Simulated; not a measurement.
Values are calculated unless marked as measured or tabulated.
Species: Rn3+. Configuration: [Hg] 6p3. Level of theory: Dirac Kohn-Sham, XLYP, spin-unpolarised, spherical densities, point nucleus; open shells are shared between the two j in proportion to 2j + 1 (a radial shooting solver on a logarithmic mesh with Libxc functionals). Some entries of the table are withheld. Estimate them.

orbital,occ.,eigenvalue (eV),r(max) (bohr),<1/r> (bohr^-1)
1s1/2,2,-98501.66,0.009112,109.5
2s1/2,2,-17944.40,0.05362,27.30
2p1/2,2,-17261.74,0.03888,27.21
2p3/2,4,-14509.00,0.04707,21.08
3s1/2,2,-4423.440,0.1510,9.984
3p1/2,2,-4114.779,0.1403,9.885
3p3/2,4,-3492.162,0.1568,8.274
3d3/2,4,-2992.991,0.1212,8.176
3d5/2,6,-2862.702,0.1257,7.830
4s1/2,2,-1077.977,0.3379,4.258
4p1/2,2,-942.1312,0.3347,4.146
4p3/2,4,-785.6023,0.3674,3.590
4d3/2,4,-566.3337,0.3569,3.400
4d5/2,6,-537.1896,0.3666,3.279
4f5/2,6,-250.9571,0.3186,2.975
4f7/2,8,-243.9136,0.3229,2.929
5s1/2,2,-232.0194,0.7203,1.824
5p1/2,2,-182.8127,0.7486,1.707
5p3/2,4,-149.9983,0.8224,1.503
5d3/2,4,-79.5430,(1),1.254
5d5/2,6,-75.0738,(2),1.210
6s1/2,2,-50.6813,1.617,(3)
6p1/2,1,-38.0003,1.802,0.6413
6p3/2,2,-33.1823,2.000,0.5707
7s1/2,0,-18.6705,3.658,0.3351
5f5/2,0,-14.7738,1.797,0.5317
5f7/2,0,-14.6007,1.848,0.5200

Answer. 
(1) 5d3/2 r(max) (bohr): 0.9198
(2) 5d5/2 r(max) (bohr): 0.9465
(3) 6s1/2 <1/r> (bohr^-1): 0.7354

Time and hardware: the run behind this took 0.28 s of wall time on one thread (processor not recorded).
